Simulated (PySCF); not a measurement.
C₂H₄N (SMILES [CH-]1CN1), charge -1, singlet, geometry from GFN2-xTB; CCSD/3-21G (PySCF).

A correct input:

Input for PySCF:
```python
from pyscf import gto, scf, cc

mol = gto.Mole()
mol.atom = '''
C 
N  1 1.504472
C  2 1.455860 1 60.319244
H  2 1.033440 3 110.251871 1 108.366257
H  3 1.099394 2 113.689177 4 -139.427262
H  1 1.154272 3 107.589625 5 155.556397
H  3 1.112719 5 110.204602 2 -133.916988
'''
mol.basis = '3-21g'
mol.charge = -1
mol.spin = 0
mol.verbose = 3
mol.build()

mf = scf.RHF(mol)
mf.kernel()

mycc = cc.CCSD(mf)
mycc.kernel()
print('E(CCSD) = %.10f' % mycc.e_tot)
mf.analyze()
```

It converges to -131.87888 Eh.

Edit:
```diff
 mf = scf.RHF(mol)
-mf.kernel()
```

Problem. What happens when this is run?

Solution. The SCF wasn't run ahead of the correlated step. The program accepts it and gives the same energy as the correct input, -131.87888 Eh, so here the slip does no harm.

Edit:
```diff
 N  1 1.504472
-C  2 1.455860 1 60.319244
+C  7 1.455860 1 60.319244
 H  2 1.033440 3 110.251871 1 108.366257
```

Problem. What does the program do after this edit?

Solution. Row 3 of the Z-matrix refers to an atom that comes later. The run stops with an error: `IndexError: list index out of range`.

Edit:
```diff
 mycc = cc.CCSD(mf)
+mycc.max_cycle = 3
 mycc.kernel()
```

Problem. Predict the outcome of the edited job.

Solution. mycc.max_cycle is too small. The run doesn't converge: `CCSD not converged`.
